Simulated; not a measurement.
Species: neutral livermorium. Configuration: [Rn] 5f14 6d10 7s1 7p4 7d1 (a chosen configuration; the ground configuration is not known). Method: non-relativistic Kohn-Sham, MS2 meta-GGA, spin-polarised, spherical densities, point nucleus; open shells are filled with parallel spins first (spin-orbit coupling, left out, can overturn this in heavy ions); meta-GGA in the generalised Kohn-Sham scheme; relativity is left out, which matters for an element this heavy; computed with a radial shooting solver on a logarithmic mesh with Libxc functionals.

Unscreened Slater integrals over Kohn-Sham orbitals (cm^-1). They are taken over the spin-up orbitals.

\begin{tabular}{lr}
integral & value \\ \hline
F0(7d,7d) & 34085 \\
F2(7d,7d) & 16747 \\
F4(7d,7d) & 10710 \\
F0(7d,7p) & 43132 \\
F2(7d,7p) & 17619 \\
G1(7d,7p) & 17484 \\
G3(7d,7p) & 10840 \\
F0(7d,7s) & 44165 \\
G2(7d,7s) & 9712.0 \\
F0(7d,6d) & 46278 \\
F2(7d,6d) & 7340.6 \\
F4(7d,6d) & 2767.2 \\
G0(7d,6d) & 1140.5 \\
G2(7d,6d) & 1517.6 \\
G4(7d,6d) & 1285.9 \\
F0(7p,7p) & 66803 \\
F2(7p,7p) & 37039 \\
F0(7p,7s) & 71396 \\
G1(7p,7s) & 48536 \\
F0(7p,6d) & 81814 \\
F2(7p,6d) & 25650 \\
G1(7p,6d) & 7489.4 \\
G3(7p,6d) & 6937.6 \\
F0(7s,7s) & 77463 \\
F0(7s,6d) & 92829 \\
G2(7s,6d) & 12491 \\
F0(6d,6d) & 145280 \\
F2(6d,6d) & 78764 \\
F4(6d,6d) & 53697 \\
\end{tabular}

Derived for the open shells (J is the average intra-shell exchange parameter used in DFT+U). 7p: J = F2/5 = 7408 cm^-1. 7d: Racah B = F2/49 - 5 F4/441 = 220.3 cm^-1, C = 35 F4/441 = 850.0 cm^-1, C/B = 3.86, F4/F2 = 0.640, J = (F2 + F4)/14 = 1961 cm^-1.

Run time: the calculation behind this needed 0.35 s of wall time on one thread (processor not recorded).
